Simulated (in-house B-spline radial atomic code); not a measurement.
A calculation on Sg⁶⁺: its settings, and results tabulated from the run. Level of theory: scalar-relativistic (X2C) LC-wPBE, spin-polarised, spherical fractional occupations, Fermi nucleus of rms radius 5.96664 fm; calculated with a B-spline radial code for spherical atoms.

Command:
```bash
python run_scf.py task.json out
```
Settings (nuclear radius in fm, mass in u):
```
Z                106
configuration    [Rn] 5f14
hamiltonian      x2c
method           lc_wpbe
spin_polarised   True
nucleus          fermi
rms_radius       5.96664
atomic_mass      269.12849
speed_of_light   137.035999084
```

Output (hartree, bohr):
```
 radial grid: 68 intervals, B-splines of order 8, outer radius 28.6567 bohr

 iter        energy (Eh)    residual
    1      -40500.970332    2.54e+00
    2      -40515.159995    7.87e-01
    3      -40525.776842    1.50e-01
    4      -40526.108623    5.43e-02
    5      -40526.147650    2.39e-02
    6      -40526.151787    1.18e-03
    7      -40526.151797    1.91e-04
    8      -40526.151797    1.17e-04
    9      -40526.151798    2.76e-06
   10      -40526.151798    5.70e-07

 total energy                    -40526.15180
 kinetic                           54741.2770
 electron-nucleus                -109174.5159
 Hartree                           14546.8062
 exact exchange                      -22.1857
 exchange-correlation               -617.5334

 orbital      occ     eigenvalue          <r>       <r^2>       <1/r>       r_max
 1s up      1.000     -6057.8046   0.00984003 0.000145004     198.929     0.00493
 1s down    1.000     -6057.8046   0.00984003 0.000145004     198.929     0.00493
 2s up      1.000     -1201.9387    0.0443785  0.00241444     49.0095     0.03786
 2s down    1.000     -1201.9387    0.0443785  0.00241444     49.0095     0.03786
 2p up      3.000      -950.6382     0.043536  0.00235051     30.2683     0.03317
 2p down    3.000      -950.6382     0.043536  0.00235051     30.2683     0.03317
 3s up      1.000      -318.9469     0.117496   0.0159873     16.6892      0.1096
 3s down    1.000      -318.9469     0.117496   0.0159873     16.6892      0.1096
 3p up      3.000      -251.0362     0.124553   0.0181457     11.8339      0.1152
 3p down    3.000      -251.0362     0.124553   0.0181457     11.8339      0.1152
 3d up      5.000      -199.4795     0.115801   0.0156715     10.3431     0.09558
 3d down    5.000      -199.4795     0.115801   0.0156715     10.3431     0.09558
 4s up      1.000       -90.0009     0.252791   0.0723649     6.92353      0.2431
 4s down    1.000       -90.0009     0.252791   0.0723649     6.92353      0.2431
 4p up      3.000       -67.8238      0.27735   0.0875478     5.28532      0.2653
 4p down    3.000       -67.8238      0.27735   0.0875478     5.28532      0.2653
 4d up      5.000       -48.4603     0.288632   0.0958245     4.62002      0.2697
 4d down    5.000       -48.4603     0.288632   0.0958245     4.62002      0.2697
 5s up      1.000       -23.8919     0.506917    0.287609     3.09885      0.4891
 5s down    1.000       -23.8919     0.506917    0.287609     3.09885      0.4891
 5p up      3.000       -16.6037     0.576223    0.372937     2.44262      0.5493
 5p down    3.000       -16.6037     0.576223    0.372937     2.44262      0.5493
 4f up      7.000       -30.4900     0.276514   0.0884097     4.24636      0.2286
 4f down    7.000       -30.4900     0.276514   0.0884097     4.24636      0.2286
 5d up      5.000        -9.8356     0.662985    0.498775     2.02679      0.6119
 5d down    5.000        -9.8356     0.662985    0.498775     2.02679      0.6119
 6s up      1.000        -6.0461      1.07678     1.29156     1.30152           1
 6s down    1.000        -6.0461      1.07678     1.29156     1.30152           1
 6p up      3.000        -4.1598      1.30798     1.90788     1.00186       1.196
 6p down    3.000        -4.1598      1.30798     1.90788     1.00186       1.196
 5f up      7.000        -3.8205      0.84997    0.849116     1.53521      0.7036
 5f down    7.000        -3.8205      0.84997    0.849116     1.53521      0.7036
```

Cost of the run: 4 s on 1 thread of Arm Neoverse V1, on a shared host.

One-electron X2C: radii and densities carry no picture-change correction, so inner-shell <1/r> comes out high (for 1s by about 2 % at Z = 33, 5 % at 54, 10 % at 75, 30 % at 118) and <r> low.
